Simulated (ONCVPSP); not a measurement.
## Pseudopotentials across the periodic table

Generated with ld1.x 7.5 (TM, RRKJ, ultrasoft, PAW), atompaw 4.2 or ONCVPSP 4.0.1. The cutoff is in Ry: for ld1.x and atompaw files where the sum of valence levels is converged to 10 mRy in a Bessel basis, for ONCV files where the hardest occupied wave has 1 mHa per electron of residual kinetic energy. The error is the largest all-electron minus pseudo excitation energy over each file’s own four to seven test configurations (ionisations up to +4, promotions, holes and added fractions of an electron), all of which were solved. The labels leave out finer settings (local radius, basis sizes, second energies), which also bear on the numbers. Spin-polarised tests are not counted. The rows are a selection from randomly drawn settings: files with unsolved tests, undetermined cutoffs or missed reference levels are left out.

A true bound ghost makes a file unfit for plane-wave use even where its test errors are small: the radial tests pick states by their node count and pass the ghost by.

```csv
element,potential,cutoff (Ry),largest error (meV),bound ghosts
Ar,"ONCV, BLYP, scalar-relativistic, rc 0.40/0.65/0.55 (spd), local smoothed, core correction yes, reference 2s2 2p6 3s2 3p4, qcut 31.5/17.6/19.7, projectors 3/2/1",703,+6.0,s
Fe,"ONCV, BLYP, scalar-relativistic, rc 1.05/0.95/1.35/1.35 (spdf), local smoothed, core correction yes, reference 3s2 3p6 3d5, qcut 13.3/16.7/10.7/7.9, projectors 3/2/1/3",173,+21,none
Pd,"ONCV, PBE, scalar-relativistic, rc 1.60/1.45/1.65 (spd), local smoothed, core correction yes, reference 4s2 4p6 4d9, qcut 5.8/11.2/11.2, projectors 2/3/1",71,-433,none
Ce,"ONCV, PBE, scalar-relativistic, rc 2.20/2.75/3.50/1.45 (spdf), local smoothed, core correction yes, reference 4f1 5s2 5p6 5d1.5 6s1.5, qcut 4.3/5.2/5.3/12.4, projectors 2/3/2/3",130,-18,s
Pa,"ONCV, PBE, scalar-relativistic, rc 2.20/2.55/3.65/1.45 (spdf), local smoothed, core correction yes, reference 5f2 6s2 6p6 6d1 7s1.75 7p0.25, qcut 4.2/6.5/3.6/7.6, projectors 2/2/2/2",186,-13,s
```

Question: Fill in the row for Ti: ONCV, PBEsol, scalar-relativistic, rc 1.45/1.40/2.40 (spd), local smoothed, core correction yes, reference 3s2 3p6 3d2 4s2, qcut 6.3/9.8/6.5, projectors 3/2/2.

Answer: cutoff 39 Ry, largest error -367 meV, bound ghosts: none.

Question: Fill in the row for Te: ONCV, PBEsol, scalar-relativistic, rc 1.25/1.15/1.15 (spd), local smoothed, core correction no, reference 4s2 4p6 4d10 5s2 5p4, qcut 7.6/13.2/16.3, projectors 2/2/2.

Answer: cutoff 179 Ry, largest error -219 meV, bound ghosts: none.

Question: Fill in the row for Zn: ONCV, Wu-Cohen, fully relativistic, rc 1.25/1.00/1.30 (spd), local smoothed, core correction yes, reference 3s2 3p6 3d10 4s2, qcut 10/11.7/14.2, projectors 2/2/1.

Answer: cutoff 142 Ry, largest error -31 meV, bound ghosts: none.

Time and hardware: 8 timed runs behind this took 3.9 to 14 s of wall time each (median 6.3 s), on one thread (processor not recorded).
